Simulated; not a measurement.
`C[O][InH]` radical. Total charge 0; spin multiplicity 2. In: def2 effective core potential.

Z-matrix (Å, degrees):
```
C
O 1 1.400
H 1 1.102 2 113.9
H 1 1.098 2 110.4 3 120.6
H 1 1.098 2 110.4 3 -120.6
In 2 2.004 1 121.6 3 0.0
H 6 1.778 2 114.2 1 -0.0
```

**Question.** What are the harmonic wavenumbers in cm⁻¹ at PBE0-D4/def2-TZVP (finite differences of forces, unscaled)? (Estimate.)

**Answer.** The calculation gave: 91, 168, 178, 413, 511, 1103, 1161, 1191, 1472, 1483, 1495, 1540, 2957, 3020, 3043.

**Question.** Is this a minimum?

**Answer.** Yes, all 15 modes are real.

**Question.** Give the ideal-gas thermochemistry at 298.15 K and 1 bar (rigid rotor, harmonic oscillator; point group Cs, symmetry number 1).

**Answer.** Zero-point energy 118.6 kJ/mol; H(298) − E = 135.2 kJ/mol; entropy 321.3 J/(mol·K), of which translation 171.1, rotation 101.8, vibration 42.6, electronic 5.8; G(298) − E = 39.4 kJ/mol. Modes under 100 cm⁻¹ are hindered rotations or soft bends, so the harmonic entropy is rough.

Wall-clock times of runs on this molecule (7 atoms): PBE0-D4/def2-TZVP relaxation, 27 s; PBE0-D4/def2-TZVP vibrational analysis, 73 s. They ran on 4 threads (processor not recorded). The program was a development build.
